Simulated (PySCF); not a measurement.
## State search for MgAt

Unrestricted PBE0; basis Mg cc-pVDZ, At cc-pVDZ-PP with ECP60; scalar-relativistic core potentials; PySCF 2.14. Outer shells of the fragments: Mg 3s2; At 5d10 6s2 6p5.

Followed along the bond (rough minima from three points):

```json
{"2Ms+1": "2", "unpaired": "σ ↑", "⟨S²⟩ at the start": "0.75", "R at minimum (Å)": "2.69", "Te (eV)": "0.00"}
{"2Ms+1": "4", "unpaired": "σ ↑, π ↑↑", "⟨S²⟩ at the start": "3.75", "R at minimum (Å)": "none in the scan", "Te (eV)": "≤ 4.31"}
```

Solutions found at the starting distance of 2.780 Å, counted from the lowest of them; the search is not exhaustive and high or unbound solutions are not listed, so other states can lie among these:

```csv
2Ms+1,unpaired,term,E (eV),⟨S²⟩,⟨Lz²⟩,μ (D)
2,σ ↑,²Σ⁺,0.00,0.75,0.00,-3.41
2,π ↑,²Π,2.82,0.75,1.00,3.76
2,π ↑,²Π,2.89,0.77,1.00,-3.78
4,"σ ↑, π ↑↑",mixed,4.46,3.75,2.00,3.84
4,"σ ↑, π ↑↑",mixed,4.59,3.75,2.00,3.90
4,"σ ↑↑, π ↑",⁴Π,5.47,3.75,1.00,2.83
4,"σ ↑↑, π ↑",⁴Π,5.63,3.75,1.00,3.50
4,σ ↑↑↑,⁴Σ⁺,6.60,3.75,0.00,2.89
```

A term symbol is given only where ⟨S²⟩ and ⟨Lz²⟩ are close to those of a pure state; real π, δ and φ orbitals otherwise mix terms. A positive dipole means Mg(−)At(+).

Spin–orbit coupling is left out, which matters for elements this heavy, above all for dissociation energies. Counting both spins, an empty level lies below a filled one in some of these solutions, because spin and occupation are held.

Cost: the PySCF run behind this (2 atoms in its input) took 4.5 s (wall time) on one thread of Arm Neoverse V1. The host was shared with other jobs.
